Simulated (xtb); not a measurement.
trans-dichloroethylene (C2H2Cl2), singlet, geometry from GFN2-xTB.

Input for xtb:
```
$ xtb mol.xyz --gfn 0 --ohess --json

# file mol.xyz
6

Cl     2.10328556     0.36099099     0.01830268
C      0.55226406    -0.36482497    -0.00124048
C     -0.55226406     0.36482497     0.00124048
Cl    -2.10328556    -0.36099099    -0.01830268
H      0.55829032    -1.44326218    -0.01538865
H     -0.55829032     1.44326218     0.01538865
```

Problem. What does this run give for the zero-point energy, total energy at the end of the optimisation?

Solution. 
```json
{
 "zero_point_energy": "20.0 kcal/mol",
 "total_energy_at_the_end_of_the_optimisation": "-13.8700 Eh"
}
```
